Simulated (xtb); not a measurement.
xtb input (GFN-FF):

```bash
xtb mol.xyz --gfnff --opt tight --chrg 0 --uhf 1
```
mol.xyz:
```
3

Sb    -0.15246409    -0.12031107     0.27598965
F     -0.42184238     1.47488843    -0.75930278
F      1.28580557    -0.79312570    -0.80463857
```

Output:

```
-----------------------------------------------------------
     |                   =====================                   |
     |                           x T B                           |
     |                   =====================                   |
     |                         S. Grimme                         |
     |          Mulliken Center for Theoretical Chemistry        |
     |                    University of Bonn                     |
      -----------------------------------------------------------

   xtb is free software: you can redistribute it and/or modify it under
   the terms of the GNU Lesser General Public License as published by
   the Free Software Foundation, either version 3 of the License, or
   (at your option) any later version.

   xtb is distributed in the hope that it will be useful,
   but WITHOUT ANY WARRANTY; without even the implied warranty of
   MERCHANTABILITY or FITNESS FOR A PARTICULAR PURPOSE.  See the
   GNU Lesser General Public License for more details.

   Cite this work as:
   * C. Bannwarth, E. Caldeweyher, S. Ehlert, A. Hansen, P. Pracht,
     J. Seibert, S. Spicher, S. Grimme, WIREs Comput. Mol. Sci., 2020, 11,
     e01493. DOI: 10.1002/wcms.1493

   for GFN2-xTB:
   * C. Bannwarth, S. Ehlert and S. Grimme., J. Chem. Theory Comput., 2019,
     15, 1652-1671. DOI: 10.1021/acs.jctc.8b01176
   for GFN1-xTB:
   * S. Grimme, C. Bannwarth, P. Shushkov, J. Chem. Theory Comput., 2017,
     13, 1989-2009. DOI: 10.1021/acs.jctc.7b00118
   for GFN0-xTB:
   * P. Pracht, E. Caldeweyher, S. Ehlert, S. Grimme, ChemRxiv, 2019, preprint.
     DOI: 10.26434/chemrxiv.8326202.v1
   for GFN-FF:
   * S. Spicher and S. Grimme, Angew. Chem. Int. Ed., 2020, 59, 15665-15673.
     DOI: 10.1002/anie.202004239

   for ALPB and GBSA implicit solvation:
   * S. Ehlert, M. Stahn, S. Spicher, S. Grimme, J. Chem. Theory Comput.,
     2021, 17, 4250-4261. DOI: 10.1021/acs.jctc.1c00471

   for ddCOSMO and CPCM-X implicit solvation:
   * M. Stahn, S. Ehlert, S. Grimme, J. Phys. Chem. A,
     2023, XX, XXXX-XXXX. DOI: 10.1021/acs.jpca.3c04382

   for DFT-D4:
   * E. Caldeweyher, C. Bannwarth and S. Grimme, J. Chem. Phys., 2017,
     147, 034112. DOI: 10.1063/1.4993215
   * E. Caldeweyher, S. Ehlert, A. Hansen, H. Neugebauer, S. Spicher,
     C. Bannwarth and S. Grimme, J. Chem. Phys., 2019, 150, 154122.
     DOI: 10.1063/1.5090222
   * E. Caldeweyher, J.-M. Mewes, S. Ehlert and S. Grimme, Phys. Chem. Chem. Phys.
     2020, 22, 8499-8512. DOI: 10.1039/D0CP00502A

   for sTDA-xTB:
   * S. Grimme and C. Bannwarth, J. Chem. Phys., 2016, 145, 054103.
     DOI: 10.1063/1.4959605

   in the mass-spec context:
   * V. Asgeirsson, C. Bauer and S. Grimme, Chem. Sci., 2017, 8, 4879.
[...]
     iter. time                 ...        0 min,  0.000 sec
 * total energy  :    -0.1787347 Eh     change       -0.4819933E-06 Eh
   gradient norm :     0.0000485 Eh/α   predicted    -0.3167039E-06 ( -34.29%)
   displ. norm   :     0.0004183 α      lambda       -0.1205806E-07
   maximum displ.:     0.0003464 α      in ANC's #1, #2, #3, ...

   *** GEOMETRY OPTIMIZATION CONVERGED AFTER 7 ITERATIONS ***

------------------------------------------------------------------------
 total energy gain   :        -0.0069195 Eh       -4.3421 kcal/mol
 total RMSD          :         0.5283912 a0        0.2796 Å
 total power (kW/mol):        -2.5953198 (step)********** (real)
------------------------------------------------------------------------

 ANCopt (total)                0 d,  0 h,  0 min,  0.001 sec
 optimizer setup                ...        0 min,  0.000 sec (  9.825%)
 model hessian                  ...        0 min,  0.000 sec ( 15.666%)
 ANC generation                 ...        0 min,  0.000 sec ( 12.031%)
 coordinate transformation      ...        0 min,  0.000 sec (  2.365%)
 single point calculation       ...        0 min,  0.000 sec ( 11.428%)
 optimization log               ...        0 min,  0.000 sec ( 14.907%)
 hessian update                 ...        0 min,  0.000 sec (  1.092%)
 rational function              ...        0 min,  0.000 sec ( 14.222%)

================
 final structure:
================
3
 xtb: 6.7.1 (edcfbbe)
Sb          -0.02605785191773       -0.02056253248679        0.04716977931068
F           -0.63058338939657        1.61831043769165       -0.64102900577340
F            1.36814034131430       -1.03629624520486       -0.69409247353728

 Bond Distances (Angstroems)
 ---------------------------
Sb1-F2=1.8775        Sb1-F3=1.8775        F2-Sb1=1.8775        F3-Sb1=1.8775
 Sb F  Rav=1.8775 sigma=0.0000  Rmin=1.8775  Rmax=1.8775     2

 selected bond angles (degree)
 --------------------
F3-Sb1-F2=124.52

 selected dihedral angles (degree)
 ---------------------------------

           -------------------------------------------------
          |                Final Singlepoint                |
           -------------------------------------------------
         :::::::::::::::::::::::::::::::::::::::::::::::::::::
         ::                     SUMMARY                     ::
         :::::::::::::::::::::::::::::::::::::::::::::::::::::
         :: total energy              -0.178734652300 Eh    ::
         :: gradient norm              0.000048507357 Eh/a0 ::
         ::.................................................::
         :: bond energy               -0.138526932390 Eh    ::
         :: angle energy               0.000112867261 Eh    ::
         :: torsion energy             0.000000000000 Eh    ::
         :: repulsion energy           0.010919926866 Eh    ::
         :: electrostat energy        -0.050632444472 Eh    ::
         :: dispersion energy         -0.000608069564 Eh    ::
         :: HB energy                  0.000000000000 Eh    ::
         :: XB energy                  0.000000000000 Eh    ::
         :: bonded atm energy          0.000000000000 Eh    ::
         :: external energy            0.000000000000 Eh    ::
         :: add. restraining           0.000000000000 Eh    ::
         :: total charge               0.000000000000 e     ::
         :::::::::::::::::::::::::::::::::::::::::::::::::::::

           -------------------------------------------------
          |                Property Printout                |
           -------------------------------------------------

molecular dipole:
                 x           y           z       tot (Debye)
 q only:       -0.386      -0.305       0.699       2.172
           -------------------------------------------------
          |                Geometry Summary                 |
           -------------------------------------------------

      molecular mass/u    :      159.7565900
   center of mass at/Å    :        0.0678508       0.0535418      -0.1228231
  moments of inertia/u·Å² :        0.2211965E+02   0.1049154E+03   0.1270350E+03
rotational constants/cm⁻¹ :        0.7621112E+00   0.1606784E+00   0.1327007E+00

 * 2 selected distances

     #   Z          #   Z                                           value/Å
     1  51 Sb       2   9 F                                       1.8774914 (max)
     1  51 Sb       3   9 F                                       1.8774914 (min)

 * 1 distinct bonds (by element types)

   Z      Z             #   av. dist./Å        max./Å        min./Å
   9 F   51 Sb          2     1.8774914     1.8774914     1.8774914

optimized geometry written to: xtbopt.xyz

           -------------------------------------------------
          | TOTAL ENERGY               -0.178734652300 Eh   |
          | GRADIENT NORM               0.000048507357 Eh/α |
           -------------------------------------------------
########################################################################
[WARNING] Runtime exception occurred
-1- gfnff_setup: Could not read topology file.
########################################################################

------------------------------------------------------------------------
------------------------------------------------------------------------
 total:
 SCF:
 ANC optimizer:
Note: The following floating-point exceptions are signalling: IEEE_UNDERFLOW_FLAG IEEE_DENORMAL
normal termination of xtb
```
